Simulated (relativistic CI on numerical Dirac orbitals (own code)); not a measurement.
**Og CXIII: computed level list**

These numbers are calculated, not measured: Dirac-Coulomb-Breit CI, separate exchange-only KLI orbitals for each configuration, model QED, unscaled Slater integrals (own radial code, finite nucleus).

CI space (outside the closed core 1s2): 2s2 2p2, 2s 2p3, 2p4, 2s2 2p 3s, 2s2 2p 3p, 2s2 2p 3d, 2p3 3s, 2s 2p2 3s, 2s2 2p 4s, 2p3 3p, 2s2 3s2, 2s2 2p 4p, 2p3 3d, 2s 2p2 3p, 2s2 2p 4d, 2s2 2p 4f, 2s2 3s 3p, 2s 2p2 3d, 2s2 3s 3d, 2s2 2p 5s, 2s2 3p2, 2s2 2p 5p, 2s2 2p 5d, 2s2 2p 5f, 2s2 2p 5g, 2s2 3p 3d, 2s2 3d2, 2s 2p 3s2, 2s 2p2 4s, 2s 2p 3s 3p, 2s 2p2 4p, 2s 2p2 4d, 2s 2p 3s 3d, 2s 2p2 4f, 2s 2p 3p2, 2s 2p 3p 3d. Levels of other configurations are missing.

The lowest level is 2s2 2p2 3P_0, with 67 % of that term; Hund's rules for 2s2 2p2 give 3P with J = 0, in agreement.

```csv
No.,Configuration,Term,J,E (eV),%,Landé g,Lifetime (s),jj configuration (%)
1,2s2 2p2,3P,0,0.0,67,,,2p1/2^2 (100)
2,2s2 2p2,3P,1,15264.6,100,1.420,6.02e-14,2p1/2 2p3/2 (100)
3,2s2 2p2,1D,2,15269.3,66,1.053,1.23e-12,2p1/2 2p3/2 (100)
4,2s 2p3,3P°,2,15719.6,50,1.392,3.67e-12,2s 2p3/2 (100)
5,2s 2p3,1P°,1,15904.7,33,1.082,4.03e-16,2s 2p3/2 (100)
6,2s2 2p2,3P,2,30725.9,65,1.235,1.26e-14,2p3/2^2 (98)
7,2s2 2p2,1S,0,30858.9,66,,1.22e-14,2p3/2^2 (98)
8,2s 2p3,5S°,2,30993.1,52,1.491,1.58e-15,2s 2p1/2 2p3/2^2 (100)
9,2s 2p3,3D°,3,31019.7,100,1.214,1.67e-15,2s 2p1/2 2p3/2^2 (100)
10,2s 2p3,3P°,0,31210.1,100,,5.21e-16,2s 2p1/2 2p3/2^2 (100)
11,2s 2p3,1D°,2,31238.4,74,0.970,2.67e-16,2s 2p1/2 2p3/2^2 (100)
12,2s 2p3,3P°,1,31243.2,57,1.182,4.52e-16,2s 2p1/2 2p3/2^2 (100)
13,2s 2p3,3S°,1,31245.6,47,1.256,2.83e-16,2s 2p1/2 2p3/2^2 (100)
14,2p4,3P,2,31732.2,66,1.237,2.75e-16,2p3/2^2 (98)
15,2p4,1S,0,31866.6,65,,2.66e-16,2p3/2^2 (98)
16,2s2 2p 3s,3P°,1,36029.8,67,1.217,2.95e-16,2p1/2 3s (100)
17,2s2 2p 3s,3P°,0,36029.9,99,,3.35e-16,2p1/2 3s (99)
18,2s2 2p 3p,3D,1,36134.6,74,0.550,2.12e-14,2p1/2 3p1/2 (100)
19,2s2 2p 3p,3P,0,36282.9,64,,5.09e-15,2p1/2 3p1/2 (95)
20,2s 2p2 3s,5P,1,36460.1,38,1.892,3.31e-16,2s 2p1/2^2 3s (100)
21,2s 2p2 3s,3P,0,36578.9,64,,3.60e-16,2s 2p1/2^2 3s (95)
22,2s 2p2 3p,3P°,1,36595.8,33,1.224,1.81e-16,2s 2p1/2^2 3p1/2 (100)
23,2s 2p2 3p,3P°,0,36611.0,55,,1.55e-14,2s 2p1/2^2 3p1/2 (99)
24,2s2 2p 3p,3D,2,40701.2,50,1.093,2.83e-15,2p1/2 3p3/2 (100)
25,2s2 2p 3p,3P,1,40706.1,50,1.488,2.93e-15,2p1/2 3p3/2 (100)
26,2s2 2p 3d,3F°,2,40808.6,75,0.692,5.00e-16,2p1/2 3d3/2 (100)
27,2s2 2p 3d,3D°,1,40832.4,50,0.822,5.50e-17,2p1/2 3d3/2 (99)
28,2s 2p2 3p,3P°,2,41134.9,38,1.430,2.95e-15,2s 2p1/2^2 3p3/2 (100)
29,2s 2p2 3p,3D°,1,41156.1,28,1.149,7.02e-16,2s 2p1/2^2 3p3/2 (99)
30,2s 2p2 3d,3D,2,41243.7,30,1.032,4.43e-16,2s 2p1/2^2 3d3/2 (100)
31,2s 2p2 3d,3D,1,41246.1,49,0.483,5.17e-16,2s 2p1/2^2 3d3/2 (100)
32,2s2 2p 3d,3F°,3,41665.8,45,1.050,9.52e-17,2p1/2 3d5/2 (100)
33,2s2 2p 3d,3P°,2,41666.0,48,1.271,9.46e-17,2p1/2 3d5/2 (100)
34,2s 2p2 3d,3D,3,42083.5,40,1.275,9.52e-17,2s 2p1/2^2 3d5/2 (100)
35,2s 2p2 3d,3D,2,42108.9,27,1.044,9.22e-17,2s 2p1/2^2 3d5/2 (100)
36,2s 2p3,3P°,2,46619.9,50,1.382,5.27e-16,2s 2p3/2^3 (100)
37,2s 2p3,1P°,1,46804.9,34,1.088,2.23e-16,2s 2p3/2^3 (100)
38,2p4,3P,1,47136.0,100,1.420,1.77e-16,2p1/2 2p3/2^3 (100)
39,2p4,1D,2,47140.7,67,1.051,1.79e-16,2p1/2 2p3/2^3 (100)
40,2s2 2p 4s,3P°,1,47919.2,67,1.233,4.61e-16,2p1/2 4s (100)
41,2s2 2p 4s,3P°,0,47920.2,100,,5.04e-16,2p1/2 4s (100)
42,2s2 2p 4p,3D,1,47960.6,74,0.565,7.87e-16,2p1/2 4p1/2 (100)
43,2s2 2p 4p,3P,0,48015.2,67,,8.00e-16,2p1/2 4p1/2 (100)
44,2s 2p2 4s,5P,1,48344.1,38,1.908,4.98e-16,2s 2p1/2^2 4s (100)
45,2s 2p2 4s,3P,0,48380.5,67,,5.19e-16,2s 2p1/2^2 4s (100)
```

Energies count from the lowest computed level; ° marks odd parity; lifetimes are radiative, by E1, M1, E2, M2 decay to levels of this space only. Filled j subshells are mostly left out of the jj labels.

The mean weight of the leading LS term, summed over parents, in these 45 levels is 60 %, and that of the leading jj configuration (from the same eigenvectors) 100 %, so jj coupling describes them better and the LS labels are nominal.

At this charge energies of transitions that change n are usually good to better than 1 %, and those within a shell (Δn = 0) to a few per cent.

LS names give the leading component of a level, which can be under half, so a name can repeat, a term be missing and a line seem to break the LS rules.

Run time: the calculation behind this took 3.7 s (wall time) on one thread (processor not recorded).
